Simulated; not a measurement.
# Nudged elastic band run: C₂H₅NSi

Input:

```yaml
crystal:
  periodic: [false, false, false]
  atoms:
    - { symbol: "N", position_ang: [0.056488, 2.309214, -0.805078] }
    - { symbol: C, position_ang: [0.022324, 1.051567, -0.359142] }
    - { symbol: C, position_ang: [-0.022068, -0.088534, 0.084452] }
    - { symbol: Si, position_ang: [-0.078391, -1.780896, 0.7409] }
    - { symbol: H, position_ang: [0.971957, 2.732606, -0.9129] }
    - { symbol: H, position_ang: [-0.596865, 2.554001, -1.541343] }
    - { symbol: H, position_ang: [1.310449, -2.319966, 0.864038] }
    - { symbol: H, position_ang: [-0.854739, -2.668063, -0.178538] }
    - { symbol: H, position_ang: [-0.720556, -1.836128, 2.090409] }
basis:
  gaussian: { orbitals: def2-SVP }
hamiltonian:
  xc: pbe0
  dispersion: d4
neb:
  order_check: false
  images: 9
  f_tol: 0.05
  max_iterations: 60
  initial_path: idpp
  spring: 50.0
  final_atoms:
    - { symbol: "N", position_ang: [0.15689661, 2.1854494, -1.08741432] }
    - { symbol: C, position_ang: [0.07340361, 0.99037668, -0.49913924] }
    - { symbol: C, position_ang: [0.0070062, -0.12375295, 0.00346972] }
    - { symbol: Si, position_ang: [-0.08093948, -1.77977804, 0.7429888] }
    - { symbol: H, position_ang: [0.94050039, 2.77311781, -0.82489193] }
    - { symbol: H, position_ang: [-0.71032971, 2.69487182, -1.21700034] }
    - { symbol: H, position_ang: [1.30183931, -2.30810131, 0.94812122] }
    - { symbol: H, position_ang: [-0.82440648, -2.71956087, -0.1510773] }
    - { symbol: H, position_ang: [-0.77537145, -1.75882154, 2.06774139] }
```

Launched with:

```bash
$ dft run input.yaml --threads 1 --pin off --max-ram 2048MiB --backend cpu --events-out ev --progress --plain --runs-dir out
```

Output, in part (warnings, iteration lines, the closing report on the highest movable image, with atoms numbered from 0):

```
NEB end point (image 0): max|allowed force component| = 1.456e-2 eV/Å (the criterion of neb.relax_end_points is 1.000e-2)
NEB end point (image 10): max|allowed force component| = 1.056e-2 eV/Å (the criterion of neb.relax_end_points is 1.000e-2)
NEB iter   1: max|band force component| = 5.883e-1 eV/Å  barrier→ = 0.0201 eV  barrier← = 0.0198 eV  Δτ_max = 0.0213 Å  (284 SCF iters)
NEB iter   2: max|band force component| = 1.349e-1 eV/Å  barrier→ = 0.0157 eV  barrier← = 0.0154 eV  CI = image 5  Δτ_max = 0.0340 Å  (286 SCF iters)
NEB iter   3: max|band force component| = 1.070e-1 eV/Å  barrier→ = 0.0154 eV  barrier← = 0.0151 eV  CI = image 5  Δτ_max = 0.0218 Å  (278 SCF iters)
NEB iter   4: max|band force component| = 2.414e-2 eV/Å  barrier→ = 0.0153 eV  barrier← = 0.0150 eV  CI = image 5  Δτ_max = 0.0000 Å  (515 SCF iters)
Total energy: -11508.42450867 eV, -422.9268000032 hartree
Atom 0 at     0.126171     2.231457    -0.949895 Å, force    -0.004889    -0.016459     0.005648 eV/Å
Atom 1 at     0.055524     1.013814    -0.431663 Å, force     0.010492     0.017279    -0.003383 eV/Å
Atom 2 at    -0.004876    -0.112439     0.047597 Å, force    -0.005401    -0.004175    -0.000761 eV/Å
Atom 3 at    -0.086993    -1.781330     0.754513 Å, force     0.000520    -0.007315     0.002568 eV/Å
Atom 4 at     0.978007     2.772035    -0.893041 Å, force    -0.000818     0.000517    -0.000759 eV/Å
Atom 5 at    -0.670433     2.648054    -1.411320 Å, force     0.000413    -0.000588     0.000607 eV/Å
Atom 6 at     1.296767    -2.321446     0.923525 Å, force     0.001133     0.003527    -0.000660 eV/Å
Atom 7 at    -0.848173    -2.698123    -0.148962 Å, force    -0.001157     0.003244    -0.002581 eV/Å
Atom 8 at    -0.757396    -1.798222     2.092045 Å, force    -0.000294     0.003970    -0.000679 eV/Å
Dipole moment:     0.036820     0.643615    -0.273698 e Å
```

It converged. Another band between the same ends (9 images) ends at a top of the same energy, where a vibrational analysis finds 1 clearly imaginary mode.

Final band (atoms are numbered from 1 in the order of the input):

| image | path coordinate (Å) | energy (eV) | height of N1 over the plane of its neighbours (Å) |
| --- | --- | --- | --- |
| 0 | 0.00 | 0.000 | 0.23 |
| 1 | 0.07 | 0.000 | 0.23 |
| 2 | 0.15 | 0.001 | 0.20 |
| 3 | 0.22 | 0.006 | 0.14 |
| 4 | 0.29 | 0.012 | 0.07 |
| 5 | 0.37 | 0.015 | 0.00 |
| 6 | 0.44 | 0.013 | -0.07 |
| 7 | 0.51 | 0.006 | -0.14 |
| 8 | 0.58 | 0.001 | -0.20 |
| 9 | 0.65 | 0.000 | -0.23 |
| 10 | 0.73 | 0.000 | -0.23 |

Run time: 3.3 min on 1 thread of Intel(R) Xeon(R) Processor @ 2.70GHz (shared host), peak memory 0.17 GiB.
